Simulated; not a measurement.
A set of 12 reactions (carbene extrusion), with CCSD(T)/CBS values in kJ/mol:

```csv
reaction,ΔE
`C[O][Hf]([Cl])([N](C)C)[N](C)C` → `[CH2]` (triplet) + `C[N](C)[Hf]([OH])([Cl])[N](C)C`,386.6
`C[Si@H]1O[C@@H]1N` → `[CH2]` (triplet) + `NC1O[SiH2]1`,488.2
`[NH2][AlH][CH2]Br` → `[CH2]` (triplet) + `[NH2][AlH][Br]`,254.6
`[CH3][AlH][NH][AlH2]` → `[CH2]` (triplet) + `[AlH2][NH][AlH2]`,480.8
`CN1BC1` → `B1CN1` + `[CH2]` (triplet),422.1
`C#[C][SnH2][CH3]` → `C#[C][SnH3]` + `[CH2]` (triplet),470.5
`C/C=C\CC` → `C=CCC` + `[CH2]` (triplet),440.3
`O[CH2][Al]([F])[Cl]` → `[CH2]` (triplet) + `[OH][Al]([F])[Cl]`,224.2
`C[O][Y]([OH])[OH]` → `[CH2]` (triplet) + `[OH][Y]([OH])[OH]`,379.9
`C[O][W]([F])(=[S])=[S]` → `[CH2]` (triplet) + `[OH][W]([F])(=[S])=[S]`,396.1
`C[CH](F)[SnH2][F]` → `[CH3][SnH2][F]` + `[CH]F`,345.4
`[CH3][SnH2][F]` → `[CH2]` (triplet) + `[F][SnH3]`,475.0
```

Program: an electronic-structure code. Geometries: PBE0-D4/def2-TZVP. ΔE: electronic, gas phase. CBS: MP2 limit from def2 TZ/QZ plus the TZ coupled-cluster correction, frozen cores. This one scheme is used for every species. DFT in def2-TZVPP. B3LYP here is the variant with VWN-RPA as its local correlation; programs differ in this. Triplets are unrestricted, without spin–orbit coupling. Elements past krypton have def2 core potentials. For Br, Hf, Sn, W, Y outer-core shells are correlated without core-valence functions, which leaves a few kJ/mol of doubt a bond. Scalar relativity is left out up to krypton. One conformer a species, not always the lowest. Close contacts that the SMILES don't draw, and that count in the energies: Br···Al 2.84 Å in `[NH2][AlH][CH2]Br`.

Give the mean, mean absolute and largest difference (level minus CCSD(T)/CBS, kJ/mol) for: PBE0-D4, B3LYP-D4, ωB97M-V, B2PLYP, r2SCAN, PBE0, B3LYP, HF/def2-TZVPP, SCS-MP2/def2-TZVPP, CCSD/def2-TZVPP, SCS-MP2/def2-QZVPP, HF/CBS(def2), MP2/CBS(def2), CCSD/CBS(def2). (An estimate is asked.)

Computed: 
```csv
level,mean,mean absolute,largest
PBE0-D4,1.2,5.4,25.1
B3LYP-D4,-4.0,5.3,-14.8
ωB97M-V,2.4,4.2,11.7
B2PLYP,-7.6,7.6,-14.8
r2SCAN,-19.2,22.8,-31.2
PBE0,-4.0,8.2,18.6
B3LYP,-13.5,13.5,-24.0
HF/def2-TZVPP,-140.7,140.7,-163.5
SCS-MP2/def2-TZVPP,2.0,3.0,7.4
CCSD/def2-TZVPP,-21.7,21.7,-28.1
SCS-MP2/def2-QZVPP,9.1,9.1,13.0
HF/CBS(def2),-140.6,140.6,-163.0
MP2/CBS(def2),12.9,12.9,25.4
CCSD/CBS(def2),-11.2,11.2,-14.7
```

The largest T1 diagnostic in the set is 0.022, for `[OH][W]([F])(=[S])=[S]` (customary mark 0.02).

CCSD(T)/CBS is a level of theory with its own doubt, and the functionals carry their triple-zeta basis error, so these figures describe this set and don't rank the functionals.

Wall-clock times of runs on species here (3 to 25 atoms): PBE0-D4/def2-TZVPP single point (25 runs), 0.5 to 16 s each on 2 to 8 threads, plus one NVIDIA H100 GPU for 2 of the runs; wB97M-V/def2-TZVPP single point (25 runs), 1.6 to 19 s each on 2 to 8 threads, plus one NVIDIA H100 GPU for 2 of the runs; MP2/def2-QZVPP single point (20 runs), 3.6 to 35 s each on 2 to 8 threads, plus one NVIDIA H100 GPU for 2 of the runs; PBE0-D4/def2-TZVP vibrational analysis (22 runs), 1.9 s to 4.2 min each on 2 to 8 threads. They ran on various AMD EPYC, Arm Neoverse and Intel Xeon processors (where recorded). Some hosts and some GPUs were shared, and the program was a development build.
